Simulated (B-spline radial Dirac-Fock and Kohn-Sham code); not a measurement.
**Run log: Ra⁶⁺**

ΔSCF core binding energies without Breit or QED terms, calculated with a B-spline atomic structure program. Keys: rel is the Hamiltonian (dirac, or spin-free x2c and nr, where L3 and M5 stand for the whole 2p and 3d shells), method is hf or an exchange,correlation pair (spin-unpolarised, also for the hole states), nuc the nuclear model, radius_factor scales its radius, rmax is the box in bohr, h the logarithmic mesh step, order the B-spline order, points the quadrature points per cell, c_factor scales the speed of light, and damp, ndamp, maxit and tol steer the iteration. The run stops when the commutator error falls below 10·tol·max(1, Z/10), or the numerical noise floor, and the energy has settled to about 1e-8 Ha; the virial ratio is −V/T.

Input (task.json):

```json
{"items": [{"Z": 88, "q": 6, "cfg": [[1, 0, 2], [2, 0, 2], [2, 1, 6], [3, 0, 2], [3, 1, 6], [3, 2, 10], [4, 0, 2], [4, 1, 6], [4, 2, 10], [4, 3, 14], [5, 0, 2], [5, 1, 6], [5, 2, 10], [6, 0, 2], [6, 1, 2]], "A": 226, "rrms": 5.7211, "do": "settings", "holes": ["K", "L3", "M5"],
  "settings": [{"rel": "dirac", "method": "hf", "nuc": "fermi", "radius_factor": 1.0, "rmax": 45.0, "h": 0.3, "order": 8, "points": 10, "c_factor": 1.0, "maxit": 60, "damp": 0.5, "ndamp": 3, "tol": 1e-08}]}]}
```

Command: `python xray2_run.py task.json out`

Ground-state iterations:

```
iter   energy (Ha)        error
   1   -25011.23724299  2.93e+00
   2   -25019.11420449  3.18e-01
   3   -25020.00187009  1.07e-01
   4   -25020.07691980  3.86e-02
   5   -25020.08862249  9.34e-03
   6   -25020.08932426  2.29e-03
   7   -25020.08937430  3.66e-04
   8   -25020.08937542  5.65e-05
   9   -25020.08937543  2.08e-06
  10   -25020.08937543  2.06e-07
```

The ground state converged in 10 iterations, with total energy -25020.08938 Ha, virial ratio 1.83612 and highest orbital energy -76.28 eV. ΔSCF binding energies: K (1s) 104616.9 eV, L3 (2p3/2) 15571.6 eV, M5 (3d5/2) 3189.0 eV.
